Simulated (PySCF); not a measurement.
An unknown gives this computed stick spectrum. Theory: TDDFT CAM-B3LYP/def2-SVPD, vertical, gas phase, core orbitals frozen in the response (PySCF). Geometries: PBE0-D3(BJ)/def2-SVP, one conformer each.

| state | λ (nm) | f |
| --- | --- | --- |
| S1 | 152.6 | 0.0068 |
| S2 | 140.4 | 0.057 |
| S3 | 138.0 | 0.032 |
| S4 | 136.9 | 0.019 |
| S5 | 134.0 | 0.026 |
| S6 | 132.0 | 0.0088 |
| S7 | 129.6 | 0.015 |
| S8 | 128.5 | 0.011 |
| S9 | 126.8 | 0.017 |
| S10 | 125.6 | 0.013 |

Question: Which candidate is it?
A. `COCO[C@H](F)C(F)(F)F`
B. `FC(F)(OBC#CC)F`
C. `c1(N2CCCC2)ccco1`
D. `CC1=CC([N+](=O)[O-])=CC=C1`
E. `COC(=O)C1=CC=CC=N1`

Answer: A. Its S1, at 8.13 eV, is the highest among the candidates; the nearest of the others has S1 at 4.86 eV. S1 is HOMO→LUMO (85%). Löwdin shares by element: HOMO oxygen 64%, carbon 13% or more, hydrogen 6% or more (atoms not listed hold the other 17%); LUMO carbon 39% or more, oxygen 9% or more (atoms not listed hold the other 52%). At the same level the other candidates give, for their lowest levels:
- `c1coc(N2CCCC2)c1`: 255 nm (f 0.012); 233 nm (f 0.311); 220 nm (f 0.012); 215 nm (f 0.008); 199 nm (f 0.004); T1 3.71 eV; HOMO -6.22, LUMO 1.20 eV
- `Cc1cccc([N+](=O)[O-])c1`: 304 nm (f 0.000); 272 nm (f 0.001); 267 nm (f 0.030); 243 nm (f 0.195); 200 nm (f 0.035); T1 3.41 eV; HOMO -8.99, LUMO -1.49 eV
- `COC(=O)c1ccccn1`: 276 nm (f 0.002); 239 nm (f 0.002); 232 nm (f 0.110); 230 nm (f 0.002); 208 nm (f 0.130); T1 3.93 eV; HOMO -9.02, LUMO -0.65 eV
- `CC#CBOC(F)(F)F`: 273 nm (f 0.001); 223 nm (f 0.099); 184 nm (f 0.002); 179 nm (f 0.005); 167 nm (f 0.015); T1 4.18 eV; HOMO -9.42, LUMO -0.68 eV

Shape of the structure used: `[CH3:1][O:2][CH2:3][O:4][C@H:5]([F:6])[C:7]([F:8])([F:9])[F:10]`: C1–O2–C3–O4 -66°, O2–C3–O4–C5 -66°, C3–O4–C5–F6 -85°, O4–C5–C7–F8 -63°.
Triplets come from the Tamm–Dancoff approximation.

Timing: 5 timed runs behind this (TDDFT CAM-B3LYP/def2-SVPD; inputs of 13 to 21 atoms) needed 3.3 to 7.6 min of wall time each (median 5.5 min), on one thread of AMD EPYC 9R45 or Arm Neoverse N1 (where recorded). Some hosts were shared with other jobs, which can slow a run.
